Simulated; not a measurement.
Values are calculated unless marked as measured or tabulated.
Species: Lr V. Configuration: [Rn] 5f13.

Code: a radial shooting solver on a logarithmic mesh with Libxc functionals. Model: scalar-relativistic Kohn-Sham, PBEsol, spin-polarised, spherical densities, point nucleus; open shells are filled with parallel spins first (spin-orbit coupling, left out, can overturn this in heavy ions).

Energy parts (eV):
| part | energy |
|---|---|
| total | -1021445.14 |
| kinetic | 1279769.27 |
| electron-nucleus | -2654503.27 |
| Hartree | 368876.32 |
| exchange-correlation | -15587.46 |

Orbitals (lengths in bohr, moments of r in powers of bohr; r(90%) holds 90 % of the orbital's charge):
[
 {"orbital": "1s up", "occ.": "1", "eigenvalue (eV)": "-154347.3", "r(90%)": "0.0214"},
 {"orbital": "1s down", "occ.": "1", "eigenvalue (eV)": "-154347.3", "r(90%)": "0.0214"},
 {"orbital": "2s up", "occ.": "1", "eigenvalue (eV)": "-30235.79", "r(90%)": "0.0751"},
 {"orbital": "2s down", "occ.": "1", "eigenvalue (eV)": "-30235.79", "r(90%)": "0.0751"},
 {"orbital": "2p up", "occ.": "3", "eigenvalue (eV)": "-23868.62", "r(90%)": "0.0761"},
 {"orbital": "2p down", "occ.": "3", "eigenvalue (eV)": "-23868.61", "r(90%)": "0.0761"},
 {"orbital": "3s up", "occ.": "1", "eigenvalue (eV)": "-7930.046", "r(90%)": "0.182"},
 {"orbital": "3s down", "occ.": "1", "eigenvalue (eV)": "-7929.876", "r(90%)": "0.182"},
 {"orbital": "3p up", "occ.": "3", "eigenvalue (eV)": "-6209.308", "r(90%)": "0.196"},
 {"orbital": "3p down", "occ.": "3", "eigenvalue (eV)": "-6209.124", "r(90%)": "0.196"},
 {"orbital": "3d up", "occ.": "5", "eigenvalue (eV)": "-4991.757", "r(90%)": "0.186"},
 {"orbital": "3d down", "occ.": "5", "eigenvalue (eV)": "-4991.608", "r(90%)": "0.186"},
 {"orbital": "4s up", "occ.": "1", "eigenvalue (eV)": "-2180.091", "r(90%)": "0.379"},
 {"orbital": "4s down", "occ.": "1", "eigenvalue (eV)": "-2179.975", "r(90%)": "0.379"},
 {"orbital": "4p up", "occ.": "3", "eigenvalue (eV)": "-1621.984", "r(90%)": "0.420"},
 {"orbital": "4p down", "occ.": "3", "eigenvalue (eV)": "-1621.884", "r(90%)": "0.420"},
 {"orbital": "4d up", "occ.": "5", "eigenvalue (eV)": "-1158.041", "r(90%)": "0.444"},
 {"orbital": "4d down", "occ.": "5", "eigenvalue (eV)": "-1157.930", "r(90%)": "0.444"},
 {"orbital": "4f up", "occ.": "7", "eigenvalue (eV)": "-697.9405", "r(90%)": "0.443"},
 {"orbital": "4f down", "occ.": "7", "eigenvalue (eV)": "-697.7716", "r(90%)": "0.443"},
 {"orbital": "5s up", "occ.": "1", "eigenvalue (eV)": "-544.9463", "r(90%)": "0.752"},
 {"orbital": "5s down", "occ.": "1", "eigenvalue (eV)": "-544.4573", "r(90%)": "0.752"},
 {"orbital": "5p up", "occ.": "3", "eigenvalue (eV)": "-364.3146", "r(90%)": "0.865"},
 {"orbital": "5p down", "occ.": "3", "eigenvalue (eV)": "-363.7091", "r(90%)": "0.865"},
 {"orbital": "5d up", "occ.": "5", "eigenvalue (eV)": "-202.8267", "r(90%)": "1.01"},
 {"orbital": "5d down", "occ.": "5", "eigenvalue (eV)": "-202.1563", "r(90%)": "1.01"},
 {"orbital": "5f up", "occ.": "7", "eigenvalue (eV)": "-55.4650", "r(90%)": "1.49"},
 {"orbital": "5f down", "occ.": "6", "eigenvalue (eV)": "-54.8328", "r(90%)": "1.49"},
 {"orbital": "6s up", "occ.": "1", "eigenvalue (eV)": "-114.0358", "r(90%)": "1.63"},
 {"orbital": "6s down", "occ.": "1", "eigenvalue (eV)": "-113.5071", "r(90%)": "1.64"},
 {"orbital": "6p up", "occ.": "3", "eigenvalue (eV)": "-70.8008", "r(90%)": "2.06"},
 {"orbital": "6p down", "occ.": "3", "eigenvalue (eV)": "-70.4411", "r(90%)": "2.07"}
]

The highest occupied level is 5f down at -54.833 eV. For comparison, the ionisation energy in NIST's Atomic Spectra Database is 56 eV (theoretical). In exact Kohn-Sham theory the highest level is minus the ionisation energy, but local and semilocal functionals leave it too shallow, through self-interaction and a potential that decays too fast; potentials with the right tail come closer. The density falls to 0.001 e/bohr^3 at r = 3.07 bohr.

Run time: the calculation behind this took 0.37 s on one thread (processor not recorded).
